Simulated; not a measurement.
Charge is removed step by step from the 6p level of Fm+, starting from [Rn] 5f12 7s1. Calculated with a radial shooting solver on a logarithmic mesh with Libxc functionals: scalar-relativistic Kohn-Sham, PBE, spin-unpolarised, spherical densities, finite nucleus; Fermi nuclear charge, rms radius 5.89 fm (estimated from 0.836 A^(1/3) + 0.57 fm).

| removed (e) | E - E(0) (eV) | eigenvalue (eV) | E minus straight line (eV) |
|---|---|---|---|
| 0 | 0.000 | -31.772 | 0.000 |
| 0.25 | 8.282 | -34.616 | -1.095 |
| 0.5 | 17.283 | -37.529 | -1.470 |
| 0.75 | 27.019 | -40.502 | -1.110 |
| 1 | 37.506 | -43.532 | 0.000 |

Removing the whole electron costs 37.506 eV by Delta-SCF, against 31.772 eV from minus the eigenvalue at the starting occupation. Slater's transition state (half an electron removed) gives 37.529 eV. Integrating minus the eigenvalue over the occupation (Janak's theorem) gives 37.570 eV. In this scalar-relativistic scheme the density is built from large components alone, so the theorem holds only approximately. The mean slope of the eigenvalue, de/dn, is 11.8 eV per electron.

Run times: 5 timed runs behind this took 0.23 to 0.24 s of wall time each (median 0.24 s), on one thread (processor not recorded).
